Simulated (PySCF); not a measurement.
Bonds: Pt1-C2 1.927 Å, Pt1-C4 1.986 Å, Pt1-C6 1.988 Å, Pt1-C8 1.988 Å, C2-S3 1.544 Å, C4-O5 1.138 Å, C6-O7 1.138 Å, C8-O9 1.138 Å.

Computed data (PySCF 2.14.0 with density-fitted response routines): PBE0-D3(BJ)/def2-SVP structure, GIAO KT2/pcSseg-1 (def2-TZVP on Pt) shieldings. Isolated molecule, scalar relativity only through the core potential, single conformer, rapidly exchanging positions averaged.

References, each an isolated molecule treated in the same way: TMS for 13C (σref 183.22); 33S (σref 518.69) vs CS2; 17O (σref 330.66) vs H2O.

| atoms | nucleus | count | δ (ppm) |
| --- | --- | --- | --- |
| S3 | 33S | 1 | ? |
| C4/C6/C8 | 13C | 3 | 184.1 |
| C2 | 13C | 1 | ? |
| O5/O7/O9 | 17O | 3 | 404.6 |

Problem. Fill in the missing shifts.

Solution. 
- C2: 299.4 ppm, carbon bonded to Pt, S
- S3: 373 ppm, sulfur bonded to C

Pt is described by an effective core potential, so it has no shielding of its own here; spin–orbit effects on the atoms bonded to it, which can be large, are absent, and the values of these neighbours are rough. Shifts are as computed, not scaled to solution data. Of 1211 compounds with measured shifts, 218 miss one by over three times the rms of a fit or turn the order of signals round; such compounds aren't used in these exercises. Unscaled 17O shifts of doubly bonded oxygen tend to come out too high, by tens of ppm or more. Experimental scales use liquid or dissolved standards, which lie at an offset from isolated H2O (liquid H2O: subtract about 36 ppm).

Time and hardware: the KT2/pcSseg-1 Pt:def2-TZVP NMR shielding run behind this (9 atoms in its input) took 23 s of wall time on one thread of Intel Xeon 6975P-C, with a peak memory of 1 GiB. The host was shared with other jobs.
